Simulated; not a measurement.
Z-matrix (Å, degrees):
```
C
N 1 1.447
H 1 1.096 2 112.3
H 1 1.096 2 112.3 3 121.5
H 1 1.093 2 109.9 3 -119.3
Al 2 1.770 1 129.7 3 119.3
H 2 1.010 1 111.7 3 -60.7
Si 6 2.452 2 118.9 1 -0.0
H 6 1.587 2 116.2 1 180.0
H 8 1.492 6 113.2 2 -0.3
H 8 1.492 6 111.3 2 120.3
H 8 1.492 6 111.3 2 -120.9
```

Charge 0, multiplicity 1.

Task: List the PBE0/def2-TZVPP orbital energies in eV (the Gaussian-basis code of the program). (Best estimate.)

Result: Computed: Occupied: -1802.09, -1527.38, -390.88, -278.73, -144.47, -113.29, -99.12, -99.12, -99.11, -73.39, -73.23, -73.21, -24.22, -18.44, -14.83, -13.50, -12.22, -11.94, -10.53, -9.57, -9.54, -9.14, -7.51, -6.98. Lowest empty: -1.14, 0.04, 0.54, 1.35, 1.46, 1.52, 2.08, 2.81.
